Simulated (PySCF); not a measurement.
An unknown is described by computed data only.

Formula: C7H12BNO.

| Item | Value |
| --- | --- |
| Dipole | 5.79 D [wB97X-D/def2-SVPD] |
| Valence photoelectron | vertical ionisation energy: 8.93 eV [ΔSCF wB97X-D/def2-SVPD] |
| UV, strongest line | among the 10 lowest singlet transitions: S2 at 5.14 eV (241 nm, f = 0.133) [TDDFT wB97X-D/def2-SVPD] |
| 1H NMR | chemical shifts (computed TMS as zero) by class: 8.76 (2 H), 7.41 (1 H), 6.98 (2 H), 3.27 (3 H), 3.15 (2 H), 2.98 (2 H) ppm [GIAO KT2/pcSseg-1] |
| 13C NMR | chemical shifts (computed TMS as zero) by class: 142.3 (2 C), 130.5 (1 C), 118.6 (2 C), 75.9 (1 C), 62.7 (1 C) ppm [GIAO KT2/pcSseg-1] |
| Rotational structure | rotational constants A, B, C: 2.599, 0.817, 0.700 GHz [PBE0-D3(BJ)/def2-SVP] |

Electronic properties: PySCF, gas phase, density fitting. Levels stand in brackets. Isolated species at its PBE0-D3(BJ)/def2-SVP geometry (one conformer only). NMR classes are plain means over equivalent atoms (diastereotopic ones count apart unless rotation or inversion swaps them), as if these changed places fast.

Q: Give a SMILES that accounts for the data.

A: Numbering: `[CH3:1][O:2][CH2:3][BH2-:4][n+:5]1[cH:6][cH:7][cH:8][cH:9][cH:10]1`. 7 carbons fall into 5 classes; from least to most shielded: aromatic CH next to a ring nitrogen [C6/C10] (142.3 ppm, 2 C, up to 2.5 ppm apart in this geometry), aromatic CH carbon [C8] (130.5 ppm), aromatic CH carbon [C7/C9] (118.6 ppm, 2 C), chain sp3 carbon bound to oxygen [C3] (75.9 ppm), methoxy carbon [C1] (62.7 ppm). Hydrogen classes from least to most shielded: 2 H on 2 like atoms (aromatic CH next to a ring nitrogen), C6/C10 (8.76 ppm), 1 H on an aromatic CH carbon, C8 (7.41 ppm), 2 H on 2 aromatic CH carbons, C7/C9 (6.98 ppm), 3 H on a methoxy carbon, C1 (3.27 ppm, a mean of values up to 0.9 ppm apart in this geometry), 2 H on a four-coordinate boron, B4 (3.15 ppm), 2 H on an sp3 carbon bound to oxygen, C3 (2.98 ppm, a mean of values up to 0.7 ppm apart in this geometry). The first electron is taken from the HOMO, whose largest Löwdin shares are 0.54 on the ether oxygen, 0.12 on the sp3 carbon bound to oxygen, 0.08 on the methoxy carbon and 0.06 on a methylene hydrogen. The optimised geometry has point group C1 and is an asymmetric top. Structure: `COC[BH2-][n+]1ccccc1`. The assignments are read from this structure; whether some other isomer fits the data as well wasn't checked.

Conformer computed: `[CH3:1][O:2][CH2:3][BH2-:4][n+:5]1[cH:6][cH:7][cH:8][cH:9][cH:10]1`: C1–O2–C3–B4 -179°, O2–C3–B4–N5 59°, C3–B4–N5–C6 -69°.

Wall time of the runs with 22 atoms in the input: KT2/pcSseg-1 NMR shielding, 65 s; PBE0-D3(BJ)/def2-SVP geometry optimisation, 3.6 min; TDDFT wB97X-D/def2-SVPD, 12 min. They ran on one thread of Arm Neoverse V2. Each time covers all that its run computed. The hosts were shared, so the times are rough.
